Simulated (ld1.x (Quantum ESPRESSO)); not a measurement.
## Cutoff test, holmium (Ho), TM

```json
{
  "Element": "holmium",
  "Generator": "ld1.x (Quantum ESPRESSO) 7.5",
  "Type": "norm-conserving Troullier–Martins (Kleinman–Bylander form)",
  "Functional": "PBE",
  "Relativity": "scalar-relativistic",
  "Frozen core": "[Xe] 4f10",
  "Valence charge": "3",
  "Reference configuration": "5d1 6s1.5 6p0 (charge +0.5)",
  "Partial waves": "6p (bound, empty): rc 4.20 bohr; 5d (bound): rc 2.20 bohr; 6s (bound): rc 2.85 bohr",
  "Local potential": "the s channel",
  "Core correction": "Bessel-smoothed model core, default radius (core density twice the valence density)"
}
```

The pseudo-atom Hamiltonian at the reference potential is diagonalised in spherical Bessel functions j_l(qr) that vanish at 20 bohr, with q² up to the cutoff. All-electron valence levels (Ry): 6p -0.2571, 5d -0.3720, 6s -0.5082.

Problem. How do the lowest levels (Ry) of each channel move with the cutoff, and are there ghosts?

Solution.

| cutoff (Ry) | p #1 | p #2 | d #1 | s #1 | f #1 | Σ f·Δε (mRy) |
| --- | --- | --- | --- | --- | --- | --- |
| 8 | -0.2571 | -0.0418 | -0.2561 | -0.5067 | 0.0182 | 118.2 |
| 10 | -0.2571 | -0.0418 | -0.3049 | -0.5077 | 0.0182 | 67.8 |
| 15 | -0.2571 | -0.0418 | -0.3589 | -0.5080 | 0.0182 | 13.4 |
| 18 | -0.2571 | -0.0418 | -0.3695 | -0.5081 | 0.0182 | 2.6 |
| 25 | -0.2571 | -0.0418 | -0.3719 | -0.5082 | 0.0182 | 0.1 |
| 30 | -0.2571 | -0.0418 | -0.3720 | -0.5082 | 0.0182 | 0.0 |
| 400 | -0.2571 | -0.0418 | -0.3720 | -0.5082 | 0.0182 | 0.0 |

Result: no extra level below or beside the all-electron valence levels (p, d, s, f tested); 10 mRy is reached at 18 Ry and 1 mRy at 21 Ry.

Time and hardware: the run behind this took 1.8 s (wall time) on one thread (processor not recorded).
